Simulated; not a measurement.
`C[Se][SiH2][Se]C` + `C=NC` → `C/N=C\[Se]C` + `C[Se][SiH3]`  (formal exchange of groups at the Se–Si bond)

Calculated with an electronic-structure code (gas phase, PBE0-D4/def2-TZVP geometries, no zero-point term in ΔE). CCSD(T)/CBS is the MP2 limit (def2-TZVPP, def2-QZVPP) plus CCSD(T) − MP2 in def2-TZVPP, frozen cores. Functionals use def2-TZVPP. For Se outer-core shells are correlated without core-valence functions, which leaves a few kJ/mol of doubt a bond. Scalar relativity is left out up to krypton. Each species was taken in one conformer, which may not be the lowest.

`C[Se][SiH2][Se]C`:

Cartesian coordinates in Å:
```
C -0.959 -1.932 -1.493
Se -1.192 -0.009 -1.204
Si -0.778 0.010 1.031
Se 0.025 2.033 1.635
C 1.645 1.995 0.537
H -1.798 -2.484 -1.074
H -0.926 -2.078 -2.571
H -0.023 -2.265 -1.050
H -1.992 -0.191 1.863
H 0.187 -1.094 1.292
H 2.074 2.994 0.588
H 2.350 1.269 0.937
H 1.386 1.753 -0.492
```

`C=NC`:

Z-matrix (Å, degrees):
```
C
N 1 1.439
H 1 1.093 2 109.0
H 1 1.093 2 109.1 3 116.1
H 1 1.100 2 113.7 3 -121.9
C 2 1.257 1 117.9 3 121.5
H 6 1.090 2 119.4 1 -179.9
H 6 1.100 2 123.2 1 0.1
```

`C/N=C\[Se]C`:

Cartesian coordinates in Å:
```
C -0.867 0.769 -2.078
N -1.329 -0.193 -1.113
C -0.670 -0.377 -0.064
Se 0.953 0.507 0.451
C 1.245 -0.544 2.059
H -1.297 0.549 -3.056
H -1.192 1.775 -1.788
H 0.229 0.781 -2.168
H -1.016 -1.098 0.679
H 2.112 -0.116 2.560
H 0.380 -0.471 2.715
H 1.451 -1.581 1.802
```

`C[Se][SiH3]`:

Cartesian coordinates in Å:
```
C -0.077 -1.246 1.006
Se -0.093 -1.077 -0.945
Si 0.073 1.183 -1.011
H 0.857 -0.862 1.410
H -0.158 -2.310 1.223
H -0.927 -0.721 1.438
H 0.083 1.561 -2.446
H 1.323 1.647 -0.352
H -1.079 1.824 -0.323
```

CCSD(T)/CBS gives +81.6 kJ/mol.

(1) Another level gave +69.3 kJ/mol. Which?
A. HF/def2-TZVPP
B. r2SCAN/def2-TZVPP
C. SCS-MP2/def2-TZVPP
D. ωB97M-V/def2-TZVPP

Largest T1 diagnostic among the species: 0.012.

Results:

(1) B. r2SCAN 69.3, SCS-MP2/def2-TZVPP 75.9, HF/def2-TZVPP 89.1, ωB97M-V 80.6 kJ/mol.

From PBE to PBE0 (25 % exact exchange), in def2-TZVPP and without D4, ΔE moves by +8.7 kJ/mol. The D4 term adds +3.6 kJ/mol with B3LYP and +2.3 kJ/mol with PBE0; it sums over pairs of atoms, weighted by their polarisabilities, and B3LYP, whose exchange is more repulsive, gets the larger term. In def2-TZVPP, CCSD(T) changes the Hartree–Fock value by −13.1 kJ/mol (the triples alone add −3.2 kJ/mol) and MP2 changes it by −12.9 kJ/mol.

B3LYP here is the variant with VWN-RPA as its local correlation; programs differ in this.

CCSD(T)/CBS has its own doubt, a few kJ/mol and more with outer-core shells, so smaller differences from it don't rank the levels.

Wall times of runs on species here (8 to 13 atoms): PBE0-D4/def2-TZVPP single point (4 runs), 1.4 to 7 s each on 2 to 4 threads, plus one NVIDIA H100 GPU for one of the runs; MP2/def2-QZVPP single point (4 runs), 9 to 42 s each on 2 to 4 threads, plus one NVIDIA H100 GPU for one of the runs; PBE0-D4/def2-TZVP relaxation (4 runs), 23 to 50 s each on 2 to 4 threads, plus one NVIDIA H100 GPU for one of the runs; PBE0-D4/def2-TZVP vibrational analysis (2 runs), 58 s to 4 min each on 2 threads. They ran on AMD EPYC 7R13 or AMD EPYC 9R45 (where recorded). Some hosts and some GPUs were shared, and the program was a development build.
